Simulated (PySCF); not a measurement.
Electrostatic solvation of a mixed set.

All values: PBE0/pcSseg-1 (PySCF, non-relativistic), each on one gas-phase PBE0-D3(BJ)/def2-SVP geometry that isn't relaxed in the solvent. The solvent is an IEF-PCM continuum (van der Waals radii × 1.2). Only the electrostatic response of the medium enters. Spin–orbit coupling is left out although an atom past zinc is present.

Question: Order them by E(solvent) − E(gas) in acetone (ε = 20.49), most negative first (kcal/mol).
A. `[CH2:1]=[CH:2][S:3](=[O:4])(=[O:5])[C:6]([F:7])([F:8])[F:9]` with C1–C2–S3–O4 143°
B. `[CH3:1][CH2:2][Ge@H:3]([CH3:4])[SiH3:5]` with C1–C2–Ge3–C4 63°
C. `[CH3:1][CH2:2][O:3][CH2:4][C:5]([NH2:6])=[O:7]` with C1–C2–O3–C4 -179°, C2–O3–C4–C5 180°, O3–C4–C5–N6 0°, C4–C5–N6–H 0° and 180° (2-ethoxyacetamide)

Answer: C (-8.4), A (-6.9), B (-0.9).

```csv
SMILES,charge,ΔE (kcal/mol),polarisation term (kcal/mol),HOMO shift (eV),dipole gas (D),dipole solvent (D),atoms
CCOCC(N)=O,0,-8.4,-9.6,-0.29,3.90,4.69,16
C=CS(=O)(=O)C(F)(F)F,0,-6.9,-8.0,+0.01,4.21,5.27,12
C[CH2][Ge@H]([CH3])[SiH3],0,-0.9,-1.0,+0.12,0.98,1.25,17
```

The polarisation term is half the interaction of the solute with the induced surface charges.

Time and hardware: 6 timed runs behind this (PBE0/pcSseg-1 NMR shielding; inputs of 12 to 17 atoms) needed 18 to 59 s of wall time each (median 23 s), on one thread (processor not recorded).
